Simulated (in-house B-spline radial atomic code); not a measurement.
Ionisation energies with and without relativity, with size and susceptibility from the Dirac run. Dirac energy differences include first-order Breit, QED and recoil terms. NIST's values go from ground level to ground level; the uncertainty of those that are theory runs from under 0.1 % in few-electron ions to several per cent in heavy many-electron ones. Computed with a radial B-spline atomic code at the basis-set limit: non-relativistic Hartree-Fock and Dirac-Hartree-Fock, averages of the configuration (point nuclei without relativity, finite nuclei with it).

| ion | configuration | configuration after | ionisation non-relativistic (eV) | ionisation Dirac Breit and QED (eV) | tabulated value (eV) | tabulated kind | radius at density 0.001 (bohr) | diamagnetic susceptibility (10⁻⁶ cm³/mol) |
| --- | --- | --- | --- | --- | --- | --- | --- | --- |
| Se3+ | [Ar] 3d10 4s2 4p1 | [Ar] 3d10 4s2 | 41.72 | 41.81 | 42.947 | measured | 3.303 | -14.768 |
| Tc3+ | [Kr] 4d4 | [Kr] 4d3 | 41.14 | 40.61 | 41 | tabulated theory | 3.246 | -20.716 |
| Sn3+ | [Kr] 4d10 5s1 | [Kr] 4d10 | 37.84 | 39.25 | 40.74 | measured | 3.36 | -22.274 |
| Ce3+ | [Xe] 4f1 | [Kr] 4d10 5s2 5p6 | 38.79 | 34.98 | 36.906 | semi-empirical | 3.469 | -30.53 |
| Hf3+ | [Xe] 4f14 5d1 | [Xe] 4f14 | ? | ? | ? | semi-empirical | ? | ? |
| Bi3+ | [Xe] 4f14 5d10 6s2 | [Xe] 4f14 5d10 6s1 | ? | ? | ? | measured | ? | ? |
| Db3+ | [Rn] 5f14 6d2 | [Rn] 5f14 6d1 | 33.40 | 31.46 | 33 | tabulated theory | 3.605 | -39.769 |

(1) Fill in the row of Hf3+.

(2) Fill in the row of Bi3+.

## Answers

(1) ionisation non-relativistic (eV): 32.98; ionisation Dirac Breit and QED (eV): 31.97; tabulated value (eV): 33.37; radius at density 0.001 (bohr): 3.282; diamagnetic susceptibility (10⁻⁶ cm³/mol): -26.502.

(2) ionisation non-relativistic (eV): 37.78; ionisation Dirac Breit and QED (eV): 42.56; tabulated value (eV): 45.37; radius at density 0.001 (bohr): 3.501; diamagnetic susceptibility (10⁻⁶ cm³/mol): -32.711.

Run times: 28 timed runs behind this took 0.04 to 2.7 s of wall time each (median 0.62 s), on one thread (processor not recorded).
